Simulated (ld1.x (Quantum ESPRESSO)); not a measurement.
## Building the ultrasoft potential for promethium (Pm) (PBEsol, scalar-relativistic).

ld1.x (Quantum ESPRESSO) 7.5 input, shortened:

```
&input
   title='Pm', zed=61., rel=1, dft='PBESOL', iswitch=3,
   config='[Xe] 4f5 5d0 6s1.5 6p0'
 /
 &inputp
   pseudotype=3, tm=.true., lloc=-1, rcloc=1.35,
   nlcc=.false.,
   which_augfun='PSQ', rmatch_augfun_nc=.true.
 /
8
5S  1  0   2.00   0.00  1.85  1.95  0.0
6S  2  0   1.50   0.00  1.85  1.95  0.0
5P  2  1   6.00   0.00  2.90  3.15  0.0
6P  3  1   0.00   0.00  2.90  3.15  0.0
5D  3  2   0.00   0.00  3.20  3.95  0.0
5D  3  2   0.00   1.90  3.20  3.95  0.0
4F  4  3   5.00   0.00  0.80  0.95  0.0
4F  4  3   0.00   0.05  0.80  0.95  0.0
 &test
   configts(1)='4f5 5s2 5p6 5d0 6s1.5 6p0'
 /
```

All-electron outer shells of the reference configuration (PBEsol, scalar-relativistic, ld1.x):

| shell | level (eV) | outermost node (bohr) | outermost maximum (bohr) |
| --- | --- | --- | --- |
| 4p | -239.27 | 0.31 | 0.58 |
| 4d | -125.51 | 0.29 | 0.60 |
| 5s | -44.80 | 0.70 | 1.29 |
| 5p | -25.58 | 0.75 | 1.46 |
| 6s | -5.87 | 1.73 | 3.58 |
| 4f | -5.05 | – | 0.64 |
| 5d | -4.43 | 0.86 | 2.17 |
| 6p | -3.16 | 2.08 | 4.66 |

Question: Does the generator finish with these settings?

Answer: Yes, a potential is produced and its reference levels are reproduced.

Question: Does the potential have ghost states?

Answer: Ghost state, extra bound levels that the all-electron valence spectrum of the same l lacks: s at -58.6 eV (p not tested). A true bound ghost makes a file unfit for plane-wave use.

Question: Is the overlap operator S = 1 + Σ q|β⟩⟨β| positive definite (Bessel basis up to 400 Ry)?

Answer: No: its lowest eigenvalue is -0.754, in the p channel, so the generalised eigenproblem breaks down once the basis is large enough.

Its largest configuration-test error is -449 meV (4f5 5s1 5p6 5d0 6s2 6p0). Test run stopped at test 6 of 7 (negative rho).

Its overlap operator is not positive definite in a basis up to 400 Ry (lowest eigenvalue p -0.75), so the file is unfit for use: the generalised eigenproblem breaks down once the basis is large enough, and its test numbers describe a broken file.

The run behind this took 2.6 s (wall time) on one thread (processor not recorded).
